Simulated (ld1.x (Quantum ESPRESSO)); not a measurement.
## Plane-wave convergence, ultrasoft potential for V

V, ultrasoft, made with ld1.x (Quantum ESPRESSO) 7.5 (PBE, scalar-relativistic). Core [Ne] 3s2, reference 3p6 3d3 4s1 4p0 (charge +1). Waves: 4s (bound): rcut 2.05, rcutus 2.55 bohr; 4s channel at -0.3 Ry: rcut 2.05, rcutus 2.55 bohr; 3p (bound): rcut 1.40, rcutus 1.60 bohr; 4p (bound, empty): rcut 1.40, rcutus 1.60 bohr; 3d (bound): rcut 1.10, rcutus 1.20 bohr; 3d channel at 1.2 Ry: rcut 1.10, rcutus 1.20 bohr. Local part: all-electron potential smoothed inside 1.30 bohr (lloc = -2). Core correction: none. Augmentation charge: PSQ, radius 1.10 bohr.

The pseudo-atom Hamiltonian at the reference potential is diagonalised in spherical Bessel functions j_l(qr) that vanish at 20 bohr, with q² up to the cutoff. All-electron valence levels (Ry): 4s -0.8012, 3p -3.7962, 4p -0.5023, 3d -0.9285.

Problem. How do the lowest levels (Ry) of each channel move with the cutoff, and are there ghosts?

Solution.

```json
{"cutoff (Ry)": "8", "s #1": "-0.8011", "s #2": "-0.2325", "s #3": "-0.0768", "p #1": "-3.0646", "p #2": "-0.4101", "p #3": "-0.1300", "d #1": "-0.2893", "d #2": "-0.0961", "f #1": "-0.0613", "f #2": "0.0329", "Σ f·Δε (mRy)": "6307.3"}
{"cutoff (Ry)": "15", "s #1": "-0.8012", "s #2": "-0.4452", "s #3": "-0.2325", "p #1": "-3.6880", "p #2": "-0.4606", "p #3": "-0.1433", "d #1": "-0.3268", "d #2": "-0.1076", "f #1": "-0.0613", "f #2": "0.0329", "Σ f·Δε (mRy)": "2454.8"}
{"cutoff (Ry)": "25", "s #1": "-0.9017", "s #2": "-0.8012", "s #3": "-0.2325", "p #1": "-3.7885", "p #2": "-0.4797", "p #3": "-0.1483", "d #1": "-0.3627", "d #2": "-0.1171", "f #1": "-0.0613", "f #2": "0.0329", "Σ f·Δε (mRy)": "1744.2"}
{"cutoff (Ry)": "40", "s #1": "-0.9274", "s #2": "-0.8012", "s #3": "-0.2325", "p #1": "-3.7957", "p #2": "-0.4974", "p #3": "-0.1532", "d #1": "-0.5873", "d #2": "-0.1560", "f #1": "-0.0613", "f #2": "0.0329", "Σ f·Δε (mRy)": "1027.3"}
{"cutoff (Ry)": "50", "s #1": "-0.9276", "s #2": "-0.8012", "s #3": "-0.2325", "p #1": "-3.7960", "p #2": "-0.5019", "p #3": "-0.1545", "d #1": "-0.8626", "d #2": "-0.1810", "f #1": "-0.0613", "f #2": "0.0329", "Σ f·Δε (mRy)": "199.5"}
{"cutoff (Ry)": "70", "s #1": "-0.9285", "s #2": "-0.8012", "s #3": "-0.2325", "p #1": "-3.7962", "p #2": "-0.5022", "p #3": "-0.1546", "d #1": "-0.9274", "d #2": "-0.1854", "f #1": "-0.0613", "f #2": "0.0329", "Σ f·Δε (mRy)": "3.6"}
{"cutoff (Ry)": "100", "s #1": "-0.9285", "s #2": "-0.8012", "s #3": "-0.2325", "p #1": "-3.7963", "p #2": "-0.5023", "p #3": "-0.1547", "d #1": "-0.9281", "d #2": "-0.1855", "f #1": "-0.0613", "f #2": "0.0329", "Σ f·Δε (mRy)": "1.4"}
{"cutoff (Ry)": "140", "s #1": "-0.9285", "s #2": "-0.8012", "s #3": "-0.2325", "p #1": "-3.7963", "p #2": "-0.5023", "p #3": "-0.1547", "d #1": "-0.9285", "d #2": "-0.1855", "f #1": "-0.0613", "f #2": "0.0329", "Σ f·Δε (mRy)": "0.2"}
{"cutoff (Ry)": "400", "s #1": "-0.9285", "s #2": "-0.8012", "s #3": "-0.2325", "p #1": "-3.7963", "p #2": "-0.5023", "p #3": "-0.1547", "d #1": "-0.9285", "d #2": "-0.1855", "f #1": "-0.0613", "f #2": "0.0329", "Σ f·Δε (mRy)": "0.0"}
```

Result: ghost state, extra bound levels that the all-electron valence spectrum of the same l lacks: s at -12.6 eV (a true bound ghost makes a file unfit for plane-wave use); 10 mRy is reached at 70 Ry and 1 mRy at 110 Ry.

Test run stopped at test 4 of 7 (negative rho).

The run behind this took 1.3 s of wall time on one thread (processor not recorded).
